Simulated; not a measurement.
Input file:

```yaml
crystal:
  periodic: [false, false, false]
  atoms:
    - { symbol: Sn, position_ang: [0.136322, -0.061869, 0.096573] }
    - { symbol: H, position_ang: [0.73894, 0.062834, 1.700641] }
    - { symbol: H, position_ang: [1.849519, 0.062897, 0.130251] }
    - { symbol: Cl, position_ang: [-0.921699, 1.895161, -0.651671] }
    - { symbol: H, position_ang: [-0.699182, -1.412223, -0.494394] }
basis:
  gaussian: { orbitals: def2-TZVP }
hamiltonian:
  xc: revpbe
  dispersion: d4
relax:
  f_tol: 0.03
  max_steps: 50
```

Command:

```bash
$ dft run input.yaml --threads 2 --pin off --max-ram 3072MiB --backend cpu --events-out ev --progress --plain --runs-dir out
```

Hardware: 2 threads of Arm Neoverse V2, on a shared host.

Task: Roughly how long does this run take, and how much memory?

Result: 6.7 s, with a peak of 0.16 GiB, for 6 ionic steps.
